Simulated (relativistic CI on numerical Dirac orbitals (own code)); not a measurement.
# Ra⁺: sensitivity of the levels to the model

Base calculation: Dirac-Coulomb-Breit CI, KLI orbitals optimised for each configuration, model QED (radiative potential, 1s self-energy scaled to tabulated hydrogen-like ionisation energies), valence Slater integrals scaled by 0.85, P86 correlation energy added to each configuration.

CI space (outside the closed core [Rn]): 7s, 6d, 7p, 8s, 7d, 5f, 8p, 9s, 7f, 8d, 9p, 6f, 10s, 9d, 5g. Levels of other configurations are missing.

The lowest level and the first level of each name with at least 55 % of one term (blank where a level has no safe partner in the second run):

```csv
Level,Base (cm⁻¹),Shift (cm⁻¹)
7s ²S1/2,0.0,0.0
6d ²D3/2,11831.4,+53.8
6d ²D5/2,12533.3,+103.4
7p ²P°1/2,20428.3,-56.5
7p ²P°3/2,24341.4,-2.1
8s ²S1/2,41269.2,+5.8
7d ²D3/2,46291.5,+20.4
7d ²D5/2,46666.9,+28.8
8p ²P°1/2,48791.8,-17.3
5f ²F°7/2,49827.2,+95.5
5f ²F°5/2,49870.0,+96.5
8p ²P°3/2,50232.1,+6.5
9s ²S1/2,56944.7,+9.0
8d ²D3/2,59462.2,+15.2
```

Correlation outside the listed configurations is missing or only estimated: errors of thousands of cm⁻¹ between configurations and terms are usual at this charge. Rates and lifetimes follow the computed energies and can be off by large factors. The fine structure of a lone outer electron comes out too small, for d and f at times inverted, and misplaced configurations move strength between like terms. 12 of the 12 excited levels that our extract of the measured tables holds in this range could be paired (the sources list more); they are missed by 1587 cm⁻¹ on average and 2574 at most, and levels without a partner can miss by more.

Task: One thing was changed in a second run, which moved the levels as shown. Which?
A. no correlation estimate
B. QED terms removed
C. configuration mixing switched off
D. Breit term removed
E. self-excluded LDA correlation estimate
F. non-relativistic limit

Result: D. Breit term removed. The Breit term mainly narrows fine-structure intervals, so removing it widens them.

Cost: of two timed runs behind this, the shorter took 2.1 s of wall time and the longer 2.4 s, on one thread (processor not recorded).
